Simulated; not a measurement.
Species: Be III. Configuration: [He]. All-electron calculation, scalar-relativistic Kohn-Sham, r2SCAN, spin-polarised, spherical densities, finite nucleus; meta-GGA in the generalised Kohn-Sham scheme; Fermi nuclear charge, rms radius 2.519 fm. Program: a radial shooting solver on a logarithmic mesh with Libxc functionals.

Radial electron density D(r) = 4 pi r^2 rho(r):

r (bohr)  D(r) (e/bohr)
0.01848          0.1284
0.02002          0.1488
0.02169          0.1724
0.0233           0.1965
0.02525          0.2270
0.02735          0.2620
0.02963          0.3019
0.03184          0.3425
0.03449          0.3935
0.03736          0.4513
0.04015          0.5098
0.04349          0.5825
0.04712          0.6641
0.05063          0.7458
0.05485          0.8464
0.05942          0.9578
0.06386           1.068
0.06917           1.201
0.07494           1.347
0.08053           1.488
0.08724           1.657
0.0945            1.836
0.1016            2.006
0.11              2.203
0.1192            2.406
0.1281            2.592
0.1387            2.799
0.1503            3.003
0.1628            3.199
0.175             3.363
0.1895            3.528
0.2053            3.669
0.2207            3.769
0.239             3.847
0.259             3.883
0.2783            3.877
0.3015            3.825
0.3266            3.722
0.3509            3.588
0.3802            3.395
0.4118            3.158
0.4426            2.915
0.4794            2.619
0.5194            2.305
0.5582            2.016
0.6046            1.698
0.655             1.394
0.7039            1.141
0.7625           0.8869
0.826            0.6679
0.8948           0.4858
0.9616           0.3533
1.042            0.2387
1.128            0.1544
1.213            0.1003
1.314           0.05914
1.423           0.03304
1.529           0.01861
1.657          0.009267

D(r) has 1 maximum, at r = 0.265 bohr.

The calculation behind this took 0.07 s of wall time on one thread of Arm Neoverse N1. The host was shared with other jobs, which can slow a run.
